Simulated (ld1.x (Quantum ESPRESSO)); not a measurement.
## PBEsol PAW dataset for rhodium (Rh), scalar-relativistic all-electron reference.

ld1.x (Quantum ESPRESSO) 7.5 input, shortened:

```
&input
   title='Rh', zed=45., rel=1, dft='PBESOL', iswitch=3,
   config='[Kr] 4d8 5s0.5 5p0'
 /
 &inputp
   pseudotype=3, lpaw=.true., tm=.true., lloc=-1, rcloc=1.35,
   nlcc=.true., rcore=0.75,
   which_augfun='BESSEL', rmatch_augfun=1.05
 /
6
4S  1  0   2.00   0.00  1.25  1.50  0.0
5S  2  0   0.50   0.00  1.25  1.50  0.0
4P  2  1   6.00   0.00  1.50  2.05  0.0
5P  3  1   0.00   0.00  1.50  2.05  0.0
4D  3  2   8.00   0.00  1.30  1.50  0.0
4D  3  2   0.00   1.50  1.30  1.50  0.0
 &test
   configts(1)='4s2 4p6 4d8 5s0.5 5p0'
 /
```

All-electron outer shells of the reference configuration (PBEsol, scalar-relativistic, ld1.x):

| shell | level (eV) | outermost node (bohr) | outermost maximum (bohr) |
| --- | --- | --- | --- |
| 3d | -304.24 | – | 0.29 |
| 4s | -86.10 | 0.47 | 0.88 |
| 4p | -54.07 | 0.47 | 0.94 |
| 4d | -9.62 | 0.46 | 1.15 |
| 5s | -7.43 | 1.19 | 2.57 |
| 5p | -3.30 | 1.35 | 3.42 |

What the tests gave:

* Configuration tests: test run stopped at test 3 of 7 (negative rho)
* Lowest eigenvalue of the overlap operator: -7.49 (s channel); it is negative, so in a basis up to 400 Ry S is not positive definite and the file is unfit for use

The ghost test of this file was not conclusive. Its overlap operator is not positive definite in a basis up to 400 Ry (lowest eigenvalue s -7.49, p -0.46), so the file is unfit for use: the generalised eigenproblem breaks down once the basis is large enough, and its test numbers describe a broken file.

Generation and tests took about 2.5 s on one core of a shared server CPU.
